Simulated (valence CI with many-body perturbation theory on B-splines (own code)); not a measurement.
## Ra²⁵⁺: what each term of the Hamiltonian does

Computed by configuration interaction combined with many-body perturbation theory (CI+MBPT): three valence electrons over a frozen Dirac-Fock core [Kr] 4d10 4f14, a basis of 11 s, 11 p, 9 d, 7 f, 5 g, 2 h, 1 i functions for each j, with the one-electron correlation potential Σ1 (screened to all orders), the two-electron term Σ2, the three-electron term Σ3, Breit, model QED; selected single and double excitations, second order for the rest (own B-spline code, finite nucleus).

No measured levels were compared; by estimate levels hold to about 250 cm⁻¹ or 0.2 % of their energy and the worst to 1 %, as in measured heavy ions of charge 2 to 7. The list stops below the first excitations out of the core.

Each rung adds one term. CI alone is the Dirac-Coulomb CI over the frozen core; QED comes last and gives the full result, which names the levels. Energies are above (5s^2 5p1/2) J=1/2 on the same rung, in cm⁻¹.

Levels are named by their leading jj configuration (3d3/2^4 stands for four electrons in 3d with j = 3/2), which in mixed levels can hold well under half, so a name can repeat and another be missing. Letters in brackets count levels of one name in rising energy.

```
                     Level  CI alone     Σ1     Σ2   Σ3  Breit    QED    Full
        (5s^2 5p3/2) J=3/2    414419  +5008  +1780  +21  -4511   +274  416990
        (5s 5p1/2^2) J=1/2    468986   +680  +2316  +11  +3117  -4593  470517
(5s 5p1/2 5p3/2) J=3/2 [a]    821226  +5496  +8652  +98  -1332  -4306  829835
    (5s 5p1/2 5p3/2) J=5/2    861800  +5617  +5723  +59  -1495  -4274  867430
(5s 5p1/2 5p3/2) J=3/2 [b]    917434  +5757    -35   +8  -1513  -4211  917439
    (5s 5p1/2 5p3/2) J=1/2    930747  +5606  -5140  +11  -1313  -4292  925618
```

The middle columns are the shifts that each term adds.

Problem. How does the ionisation energy move along the ladder, and which term matters most?

Solution. CI alone 752.22, + Σ1 755.12, + Σ2 755.39, + Σ3 755.36, + Breit 754.25, + QED 754.22 eV. The largest step is Σ1, 2.90 eV. NIST lists 770 ± 40 eV (theoretical).

Time and hardware: the run behind this took 45 s of wall time on one thread of AMD EPYC 9R45 (Zen 5). The host was shared with other jobs, which can slow a run.
